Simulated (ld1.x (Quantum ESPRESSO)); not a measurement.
# Before and after: TM potential for actinium (Ac)

- Element: actinium
- Generator: ld1.x (Quantum ESPRESSO) 7.5
- Type: norm-conserving Troullier–Martins (Kleinman–Bylander form)
- Functional: PBE
- Relativity: scalar-relativistic
- Frozen core: [Xe] 4f14 5d10 6s2
- Valence charge: 9
- Reference configuration: 5f0 6p6 6d1 7s1 7p0 (charge +1)
- Partial waves: 7s (bound): rc 3.65 bohr; 6p (bound): rc 3.25 bohr; 6d (bound): rc 4.20 bohr; 5f (bound, empty): rc 2.20 bohr
- Local potential: all-electron potential smoothed inside 1.90 bohr (lloc = -1)
- Core correction: none

All-electron outer shells of the reference configuration (PBE, scalar-relativistic, ld1.x):

```json
{"shell": "5d", "level (eV)": "-85.94", "outermost node (bohr)": "0.45", "outermost maximum (bohr)": "0.86"}
{"shell": "6s", "level (eV)": "-46.37", "outermost node (bohr)": "0.84", "outermost maximum (bohr)": "1.45"}
{"shell": "6p", "level (eV)": "-25.87", "outermost node (bohr)": "0.95", "outermost maximum (bohr)": "1.75"}
{"shell": "7s", "level (eV)": "-8.67", "outermost node (bohr)": "1.89", "outermost maximum (bohr)": "3.57"}
{"shell": "6d", "level (eV)": "-7.45", "outermost node (bohr)": "1.17", "outermost maximum (bohr)": "2.55"}
{"shell": "5f", "level (eV)": "-5.60", "outermost node (bohr)": "0.47", "outermost maximum (bohr)": "1.25"}
{"shell": "7p", "level (eV)": "-5.14", "outermost node (bohr)": "2.36", "outermost maximum (bohr)": "4.71"}
```

Change: local potential the d channel.

Cutoffs: the cutoffs (Ry, on a coarse ladder) from which the occupation-weighted sum of valence levels, in a spherical-Bessel basis at the reference potential, stays within 10 and 1 mRy of its value at 400 Ry; they do not see the model core or the augmentation charge, which bear on the density cutoff. Errors are all-electron minus pseudo energies relative to the spin-unpolarised reference configuration.

Question: What does the change do?

Answer: The potential gets neither clearly harder nor softer (8 Ry and 15 Ry → 8 Ry and 15 Ry); both files keep a bound ghost (s); of the 7 tests that both files solve, the error grows in 1 and shrinks in 4 by more than 15 % and 0.3 meV (median size 51.1 → 73.4 meV); the range in which the s phases agree widens (upper end -0.6 → 0.9); the range in which the f phases agree narrows (upper end 2.1 → 0.2).

```tsv
quantity	base	changed
cutoff, loose	8 Ry	8 Ry
cutoff, tight	15 Ry	15 Ry
bound ghosts	s	s
error for 5f0 6p6 6d1 7s2 7p0, meV [ΔE -6.26 eV]	+25	-6.9
error for 5f0 6p6 6d1 7s0 7p0, meV [ΔE 11.25 eV]	+5.5	+5.4
error for 5f0 6p6 6d0 7s0 7p0, meV [ΔE 28.33 eV]	+73	+73
error for 5f0 6p6 6d1.5 7s1.5 7p0, meV [ΔE -5.40 eV]	+27	-11
error for 5f1 6p6 6d1 7s0 7p0, meV [ΔE 3.97 eV]	-51	-82
error for 5f0 6p6 6d1 7s0 7p2, meV [ΔE -0.44 eV]	+347	+152
error for 5f0 6p6 6d1 7s0 7p1, meV [ΔE 3.56 eV]	+277	+115
s: phases at 4.56 bohr within 0.05 rad from the reference energy up to (Ry; the scan ends near 5)	-0.6	0.9
p: phases at 4.56 bohr within 0.05 rad from the reference energy up to (Ry; the scan ends near 5)	-0.6	-0.5
d: phases at 4.56 bohr within 0.05 rad from the reference energy up to (Ry; the scan ends near 5)	0.4	0.5
f: phases at 4.56 bohr within 0.05 rad from the reference energy up to (Ry; the scan ends near 5)	2.1	0.2
```

Base: The cutoffs count occupied waves only; the empty 5f level needs 50 Ry at the loose tolerance. Changed file: The cutoffs count occupied waves only; the empty 5f level needs 50 Ry at the loose tolerance. A true bound ghost makes a file unfit for plane-wave use even where its test errors are small: the radial tests pick states by their node count and pass the ghost by.

Two timed runs behind this took 2.5 s of wall time each, on one thread (processor not recorded).
